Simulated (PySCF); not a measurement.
C4H6ClFO2.
Numbering: `[CH3:1][O:2][C:3](=[O:4])[C@@H:5]([F:6])[CH2:7][Cl:8]` (hydrogens: H9, H10, H11 on C1; H12 on C5; H13, H14 on C7)

Computed geometry: GFN2-xTB, gas phase.

Question: List the bond lengths, angles and torsions at this level.

Answer: 
```
                 bond  length (bohr)   order
                C1–O2          2.691  single
                O2–C3          2.492  single
                C3=O4          2.271  double
                C3–C5          2.906  single
                C5–F6          2.589  single
                C5–C7          2.876  single
               C7–Cl8          3.364  single
C1–H9, C1–H10, C1–H11          2.059  single
               C5–H12          2.078  single
               C7–H13          2.060  single
               C7–H14          2.060  single
```

Bonds in one row agree within 0.02 bohr and their mean is given. Orders are formal, as drawn. A selection of angles:
```
    angle  degrees
 C1–O2–C3    116.6
 O2–C3–O4    125.5
 O2–C3–C5    111.7
 O4–C3–C5    122.8
 C3–C5–F6    109.9
 C3–C5–C7    110.1
 F6–C5–C7    110.8
C5–C7–Cl8    111.4
```

Dihedral angles: C1–O2–C3–O4 1° (synperiplanar); O2–C3–C5–F6 19° (synperiplanar); C3–C5–C7–Cl8 160° (antiperiplanar).

Of the pairs four or more bonds apart, O4···H13 is among the closest relative to their van der Waals radii: 2.45 Å, 90 % of the sum of Bondi's values. The C–O distances run from 1.202 Å (C3=O4, drawn double) to 1.424 Å (C1–O2, drawn single), a spread of 0.222 Å. O2 (ester single-bonded oxygen) is bent (angle 116.6°).

Point group: C1 (no symmetry element, even within 0.4 Å). Stationary, but not proved a minimum. One conformer, not necessarily the lowest.

The TDDFT CAM-B3LYP/def2-SVPD run behind this (14 atoms in its input) took 29 s (wall time) on one thread of AMD EPYC 9R45, with a peak memory of 1 GiB. The host was shared with other jobs, which can slow a run.
